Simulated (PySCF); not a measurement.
Compound: ethoxyacetic acid, C₄H₈O₃.
Atom-mapped SMILES: `[CH3:1][CH2:2][O:3][CH2:4][C:5](=[O:6])[OH:7]` (hydrogens: H8, H9, H10 on C1; H11, H12 on C2; H13, H14 on C4; H15 on O7)

Cartesian coordinates in Å at the PBE0-D3(BJ)/def2-SVP level; atoms count from 1:
```xyz
15
C4H8O3 angstrom
C     -2.1770    0.7763   -0.5283
C     -1.0470   -0.1163   -0.0816
O     -0.0830   -0.1639   -1.1048
C      1.0407   -0.9085   -0.7996
C      2.0394   -0.2590    0.1430
O      2.9604   -0.8511    0.6389
O      1.8126    1.0423    0.3381
H     -2.9686    0.8098    0.2347
H     -1.8106    1.7988   -0.6999
H     -2.6119    0.4049   -1.4681
H     -1.4162   -1.1406    0.1326
H     -0.6001    0.2713    0.8541
H      0.8019   -1.9016   -0.3698
H      1.5879   -1.0958   -1.7386
H      2.5122    1.3490    0.9361
```

Linear response at CAM-B3LYP/def2-SVPD (PySCF, frozen core in the response, non-relativistic).

Static isotropic polarisability: 62.07 au (9.20 Å³), principal values 52.5, 60.3, 73.4 au.

Task: What is the polarisability at 1064 nm and at the sodium D line?

Result: 62.48 au at 1064 nm (+0.7 %), 63.42 au at 589.3 nm (+2.2 %). The rise at 589.3 nm is 3.34 times that at 1064 nm; a pure ω² law gives 3.26. The lowest singlet lies at 214 nm, shorter than both wavelengths.

Task: What is the isotropic C6 coefficient between two such molecules, C6 = (3/π)∫α(iω)² dω?

Result: 1806 au (Eh·bohr⁶) by a ten-point quadrature over imaginary frequencies, which is 1080 eV·Å⁶ or 104 J·nm⁶/mol.

Task: Which effective excitation energy ω̄ makes London's formula C6 = (3/4)α²ω̄ exact here?

Result: ω̄ = 4·C6/(3α²) = 0.625 Eh = 17.0 eV. A one-pole form α(ω) = α/(1 − ω²/ω̄²) fitted to the 1064 nm value gives 14.5 eV.

Task: What three-body coefficient follows from the one-pole estimate C9 = (3/4)·α·C6?

Result: 84100 au. This is an estimate from the two numbers above, not a computed integral.

Task: What molar refraction at the D line follows from R = (4π/3)·N_A·α′, with α′ the polarisability volume?

Result: α′ = 9.40 Å³ gives R = 23.71 cm³/mol, for isolated, non-vibrating species.

Task: What does −C6/R⁶ come to at R = 12 Å between centres?

Result: -35 J/mol. This is the leading, orientation-averaged term; C8 and higher terms are left out.

Task: The lowest 6 singlets have (eV, f): 5.79, 0.000; 7.20, 0.047; 7.35, 0.010; 7.83, 0.020; 8.24, 0.015; 8.35, 0.021. What share of the static polarisability do they carry in the sum over states α = Σ f/ω²?

Result: 1.46 au, 2.3 % of α; the largest term, 0.68 au, is that of the state at 7.20 eV. Their oscillator strengths add up to 0.11. Higher states carry the rest.

Task: What n − 1 at the D line would an ideal gas of it have at 273.15 K and 1 atm (2.6868 × 10¹⁹ cm⁻³), by n − 1 = 2π·N·α′?

Result: 15.87 × 10⁻⁴, a formal value whether or not that pressure can be reached.

One conformer stands for the species.

Timing: the TDDFT CAM-B3LYP/def2-SVPD run behind this (15 atoms in its input) took 2.1 min of wall time on one thread (processor not recorded).
